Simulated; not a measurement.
Born–Oppenheimer molecular dynamics of BBrH4 (6 atoms, charge 0, multiplicity 1). It starts at the highest image of a converged band, a first-order saddle point between two minima.

The calculation used RKS B3LYP/def2-SVP.

```yaml
ensemble: NVE (velocity Verlet)
time_step: 0.5 fs
steps_asked: 200
starting_velocities_drawn_for: 100 K
seed: 5071
```

First frame:

```xyz
6
Properties=species:S:1:pos:R:3
B 0.007 -0.107 0.124
H 0.001 0.282 1.324
H 1.069 0.058 -0.403
H -1.068 -0.014 -0.392
Br 0.086 -2.386 0.744
H 0.040 -0.918 1.393
```

(1) What does the run give?

(2) What happens to the structure?

(3) How do temperature and energy run in time?

## Answers

(1) The run went to its last step.

```
steps done                                               : 200
time covered                                             : 100 fs
mean temperature over the second half                    : 495 K
spread of the potential energy over the second half      : 7.9 meV per atom
mean potential energy of the second half above the start : -34.0 meV per atom
```

The conserved energy stayed within 0.037 meV per atom of its start (net change 0.01 meV per atom), so the integration is sound. The kinetic energy rose, since the run started high on the potential surface and went downhill. It ends in pieces (BH3 + BrH), so much of that is their flight and rotation, not heat. A run of 0.1 ps of so small a system gives no equilibrium averages. The orbitals stay closed-shell, which can raise the energy where a bond breaks towards radicals; this wasn't checked here.

(2) Between its relaxed ends the band would form B1–Br5, H2–H6 and break B1–H2, Br5–H6. These pairs go: B1–Br5 2.36 → 3.40 Å, H2–H6 1.20 → 5.11 Å, B1–H2 1.26 → 1.19 Å, Br5–H6 1.61 → 1.43 Å. In the last frame they stand as before the step (other bonds may differ from the relaxed reactants and products). It ends as BH3 + BrH. Pairs count as bonded within 1.25 times the sum of covalent radii (0.12 Å more for H–H). The details hang on the random start.

(3) 
```tsv
time (fs)	T (K)	potential energy less start (eV)	conserved less start (meV/atom)
0	100	0.000	0.00
8	37	0.033	0.02
16	35	0.034	0.03
24	107	-0.004	0.02
32	160	-0.031	0.02
40	287	-0.096	0.02
48	477	-0.195	0.01
56	617	-0.267	0.01
64	598	-0.258	0.03
72	519	-0.217	0.02
80	461	-0.187	0.00
88	406	-0.158	0.02
96	359	-0.133	0.04
```

The run took 5.1 min on 1 thread of Intel(R) Xeon(R) Platinum 8488C (Sapphire Rapids), on a shared host, peak memory 0.13 GiB.
